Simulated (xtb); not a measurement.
CBrF₂, charge +1, singlet, geometry from GFN2-xTB (a state made from the parent by changing its charge). Base run: GFN2-xTB in xtb.

Here is a job for xtb.
```
$ xtb mol.xyz --gfn 2 --chrg 1 --json

# file mol.xyz
4

F     -1.55699791    -1.01206517     0.07374414
C     -0.85015423     0.02709998     0.00640006
F     -1.49079797     1.10534875    -0.09839782
Br     0.92945966    -0.02863292     0.00524237
```

Each row names what was changed in the base input (with any setting that the change needs).

```csv
change,ΔE vs base (mEh),HOMO-LUMO gap (eV),G_solv (kcal/mol),SCF cycles
base,0.000,2.66,-,12
alpb = ch2cl2,-87.542,2.75,-55.18,12
alpb = dmf,…,2.75,…,12
```

**Question.** Some entries are withheld; supply them.

**Answer.** 
- alpb = dmf, ΔE vs base (mEh): -83.973
- alpb = dmf, G_solv (kcal/mol): -52.87

ALPB and GBSA are two models with their own fitted parameters for each solvent, which aren't always the measured dielectric constant.
